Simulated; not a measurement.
Consider the redistribution: `COB(N)O` + `O=CBBr` → `NB(O)C=O` + `COBBr`.

Isolated molecules relaxed with PBE0-D4/def2-TZVP; ΔE leaves out vibrations. CCSD(T)/CBS adds triple-zeta CCSD(T) − MP2 to the extrapolated MP2 energy (def2 sets, frozen cores). Functionals use def2-TZVPP. HSE06 is defined as in plane-wave codes. For Br outer-core shells are correlated without core-valence functions, which leaves a few kJ/mol of doubt a bond. Scalar relativity is left out up to krypton. Each species was taken in one conformer, which may not be the lowest.

| level | ΔE (kcal/mol) | difference from CCSD(T)/CBS |
| --- | --- | --- |
| revPBE-D4 | -10.3 | -0.4 |
| BLYP-D4 | -10.9 | -1.0 |
| r2SCAN-D4 | -9.9 | 0.0 |
| r2SCANh-D4 | -9.8 | 0.1 |
| HSE06-D4 | -10.3 | -0.4 |
| BHLYP-D4 | -9.8 | 0.1 |
| ωB97X-V | -10.5 | -0.6 |
| PBE-QIDH | -10.0 | -0.1 |
| PBE | -11.1 | -1.2 |
| BLYP | -11.5 | -1.6 |
| r2SCANh | -9.9 | 0.0 |
| HSE06 | -10.5 | -0.6 |
| RPA@PBE/def2-TZVPP | -10.3 | -0.4 |
| MP2/def2-QZVPP | -10.2 | -0.3 |
| SCS-MP2/def2-QZVPP | -10.2 | -0.3 |
| MP2/CBS(def2) | -10.1 | -0.2 |
| CCSD(T)/CBS | -9.9 | 0 |

Largest T1 diagnostic among the species: 0.014.

In def2-TZVPP, CCSD(T) changes the Hartree–Fock value by −1.2 kcal/mol (the triples alone add −0.3 kcal/mol) and MP2 changes it by −1.5 kcal/mol. Leaving LDA and LC-ωPBE aside and taking each functional with its dispersion term where it has one, the values, not all of them listed here, spread over 1.4 kcal/mol, from BLYP-D4 to B97M-V. From BLYP to BHLYP (50 % exact exchange), in def2-TZVPP and without D4, ΔE moves by +1.3 kcal/mol.

CCSD(T)/CBS has its own doubt, a few kJ/mol and more with outer-core shells, so smaller differences from it don't rank the levels.

Wall times of runs on species here (6 to 11 atoms): revPBE-D4/def2-TZVPP single point (4 runs), 1 to 5.5 s each; BHLYP-D4/def2-TZVPP single point (4 runs), 1.4 to 8.5 s each; LC-wPBE/def2-TZVPP single point (3 runs), 2.1 to 8 s each; wB97X-V/def2-TZVPP single point (4 runs), 3.1 to 21 s each; MP2/def2-QZVPP single point (4 runs), 9 to 52 s each; PBE0-D4/def2-TZVP vibrational analysis (4 runs), 51 s to 4.5 min each. They ran on 2 to 4 threads of AMD EPYC 7571 (where recorded). Some hosts were shared, so the times are rough. The program was a development build.
